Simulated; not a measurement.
The gradient vanishes at this geometry of C4H4S2.

```xyz
10

C     -1.6693    -0.4600    -0.0182
C     -0.2962     0.0508    -0.0373
C      1.0193    -0.1642     0.1250
S      2.2940    -1.2171     0.4986
C      0.5739     1.1310    -0.2430
S      0.9182     2.6713    -0.6087
H     -1.7066    -1.5149     0.2530
H     -2.2666     0.1179     0.6920
H     -2.1255    -0.3231    -1.0022
H      3.2588    -0.2916     0.3408
```
Charge 0, spin multiplicity 1.

Problem. Is this stationary point a minimum or a saddle point for PBE0-D3(BJ)/def2-TZVP, restricted as run? Give the evidence from the Hessian.

Solution. Minimum. Vibrational wavenumbers (cm⁻¹): 81, 118, 152, 170, 346, 495, 518, 544, 560, 723, 809, 1001, 1030, 1062, 1239, 1393, 1426, 1464, 1484, 1856, 2681, 3055, 3120, 3153. The finite-difference Hessian keeps the D3 coordination weights fixed.
